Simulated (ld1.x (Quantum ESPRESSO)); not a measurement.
# Logarithmic derivatives: Pu (Z = 94), PAW

```json
{
 "Element": "Pu (Z = 94)",
 "Generator": "ld1.x (Quantum ESPRESSO) 7.5",
 "Type": "PAW",
 "Functional": "LDA (PZ)",
 "Relativity": "scalar-relativistic",
 "Frozen core": "[Xe] 4f14 5d10",
 "Valence charge": "16",
 "Reference configuration": "5f5 6s2 6p6 6d0 7s0 7p0 (charge +3)",
 "Partial waves": "6s (bound): rcut 2.50, rcutus 2.65 bohr; 7s (bound, empty): rcut 2.50, rcutus 2.65 bohr; 6p (bound): rcut 2.50, rcutus 3.05 bohr; 7p (bound, empty): rcut 2.50, rcutus 3.05 bohr; 6d (bound, empty): rcut 2.85, rcutus 3.95 bohr; 6d channel at 0.2 Ry: rcut 2.85, rcutus 3.95 bohr; 5f (bound): rcut 1.30, rcutus 1.55 bohr; 5f channel at -1.45 Ry: rcut 1.30, rcutus 1.55 bohr",
 "Local potential": "all-electron potential smoothed inside 2.55 bohr (lloc = -2)",
 "Core correction": "Bessel-smoothed model core inside 0.80 bohr",
 "Augmentation charge": "PSQ, radius 1.40 bohr"
}
```

The phase is arctan(r·u′/u) with u = r·R(r), unwrapped; energies in Ry, scanned from -8 to 5 Ry. A pole is an energy at which the radial function vanishes at the test radius. The pseudo phase is shifted by a multiple of π to meet the all-electron one at the reference energy, and phase errors are pseudo minus all-electron; the curves can meet again beyond the range given. Levels narrower than the energy grid can be missing from the lists of poles. n/a: not evaluated, since a narrow level or a reset projector energy made the automatic matching unsafe.

```csv
channel,radius (bohr),reference energy (Ry),"poles, all-electron","poles, pseudo",unbroken range about the reference energy with phases within 0.05 rad,phase error 1 Ry above the reference energy (rad)
s,4.32,-1.67,"-1.35, 1.93","-1.35, 2.12",below -0.1,+0.003
p,4.32,-1.19,"-3.52, -0.48, 3.10","-3.52, -0.47, 3.23",below 0.8,+0.002
d,4.32,-1.69,"-1.59, 0.93, 4.86","-1.59, 0.89, 4.26",below 1.7,-0.019
f,4.32,-2.10,"0.16, 3.09","0.16, 3.17",n/a,n/a
```

Phases in the f channel:

| E (Ry) | all-electron | pseudo |
| --- | --- | --- |
| -8.00 | 1.484 | 1.484 |
| -7.52 | 1.481 | 1.481 |
| -7.04 | 1.478 | 1.478 |
| -6.56 | 1.474 | 1.474 |
| -6.08 | 1.469 | 1.469 |
| -5.60 | 1.464 | 1.464 |
| -5.12 | 1.458 | 1.458 |
| -4.64 | 1.452 | 1.452 |
| -4.16 | 1.443 | 1.443 |
| -3.68 | 1.432 | 1.432 |
| -3.20 | 1.418 | 1.418 |
| -2.72 | 1.399 | 1.399 |
| -2.24 | 1.362 | 1.362 |
| -1.76 | -1.809 | -1.809 |
| -1.28 | -1.914 | -1.914 |
| -0.80 | -2.405 | -2.405 |
| -0.32 | -4.411 | -4.410 |
| 0.16 | -4.712 | -4.711 |
| 0.64 | -4.849 | -4.847 |
| 1.12 | -5.108 | -5.095 |
| 1.60 | -7.079 | -7.002 |
| 2.08 | -7.674 | -7.662 |
| 2.56 | -7.790 | -7.782 |
| 3.04 | -7.849 | -7.842 |
| 3.52 | -7.897 | -7.886 |
| 4.00 | -7.953 | -7.934 |
| 4.48 | -8.066 | -8.010 |
| 4.96 | -8.777 | -8.243 |

Cost: the calculation behind this took 2.5 s of wall time on one thread (processor not recorded).
